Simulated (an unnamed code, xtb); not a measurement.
One start, two levels: Ga2H5O2 (charge -1), drawn as [OH][GaH2-][O][GaH2].

```xyz
9

O      0.1320    -1.1666    -0.5323
Ga     0.3335     0.5945    -0.9344
O     -1.2521     1.3974    -1.3568
Ga     0.1760    -1.5638     1.2506
H      1.2623     0.6715    -2.2616
H      1.0774     1.3857     0.2662
H     -1.8271     1.5598    -0.5693
H     -1.2509    -1.1986     2.0328
H      1.3489    -1.6801     2.1049
```
Charge -1, spin multiplicity 1.

With GFN2-xTB (xtb) the first stationary point (very flat minimum (lowest mode 8i cm⁻¹; its symmetry is not resolved)) lies 14.5 kcal/mol below the start; the intended bonds are there; point group C1.

What does B3LYP (VWN5)-D3(BJ)/def2-TZVPD, restricted in the unnamed code give from the same start?

A different structure: the first stationary point (minimum) lies 19.1 kcal/mol below the start; it rearranges (formed Ga2–Ga4, Ga4–H6); point group C1.
Distances (Å): O1–Ga2 1.834, O1–Ga4 1.867, Ga2–O3 1.856, Ga2–Ga4 2.659, Ga2–H5 1.578, Ga2–H6 1.884, O3–H7 0.963, Ga4–H6 1.804, Ga4–H8 1.598, Ga4–H9 1.598; angles (°): Ga2–O1–Ga4 91.8, O1–Ga2–O3 114.9, O1–Ga2–Ga4 44.6, O1–Ga2–H5 125.0, O1–Ga2–H6 87.3, O3–Ga2–Ga4 118.5, O3–Ga2–H5 111.0, O3–Ga2–H6 106.6, Ga4–Ga2–H5 127.3, Ga4–Ga2–H6 42.7, H5–Ga2–H6 107.2, Ga2–O3–H7 108.5, O1–Ga4–Ga2 43.6, O1–Ga4–H6 88.6 (the first ones only). B3LYP (VWN5)-D3(BJ): Another start of this set ends 5.41 kcal/mol lower at this level (bonds 1 Ga–Ga, 3 Ga–H, 2 Ga–O, 2 H–O; C1). Bonds are judged by distance (1.2 times the sum of covalent radii, 1.32 for bridging hydrogen, 1.5 where pieces are held stiffly; atoms across a flat four-ring of two O, N, S or halogen bridges, and doubly bridged s-block atoms, are not joined).
